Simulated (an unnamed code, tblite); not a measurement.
Cost and result up the ladder for GeMe2H2 (C₂H₈Ge) (11 atoms). Charge 0, multiplicity 1. Geometry: PBE-D4/def2-SVP.

```tsv
atom	x (Å)	y (Å)	z (Å)
Ge1	0.624	0.207	0.406
C2	-0.397	1.407	-0.776
H3	0.040	2.424	-0.774
H4	-1.450	1.477	-0.437
H5	-0.388	1.023	-1.816
C6	-0.171	-1.595	0.407
H7	0.400	-2.275	1.069
H8	-0.167	-2.018	-0.617
H9	-1.219	-1.554	0.766
H10	0.627	0.778	1.854
H11	2.101	0.126	-0.081
```

The unnamed code on 4 threads of Intel Xeon on a shared host; xTB runs through tblite. Times are rough, summed over both states, and most runs start from the orbitals of an earlier one. PBE0-D4/def2-TZVP serves as the yardstick here, not as an exact answer. The other state is a doublet.

The xTB rows come from tblite. HOMO above LUMO, or a gap near zero within one spin, warns that the state may not be the lowest or that an electron is smeared out.

Raw xTB energies of ions are shifted by several eV.

| level | functions | wall time | vertical IE (eV) | difference from PBE0-D4/def2-TZVP (eV) | remarks |
| --- | --- | --- | --- | --- | --- |
| GFN2-xTB | 25 | – | 14.17 | 3.60 | – |
| GFN1-xTB | 33 | – | 14.98 | 4.41 | – |
| PBE-D4/def2-TZVP | 158 | 11 s | 10.36 | -0.21 | gap within one spin near zero (+1 doublet) |
| PBE0-D4/def2-TZVP | 158 | 17 s | 10.57 | 0.00 | – |
| r2SCAN-D4/def2-TZVP | 158 | 26 s | 10.45 | -0.12 | – |
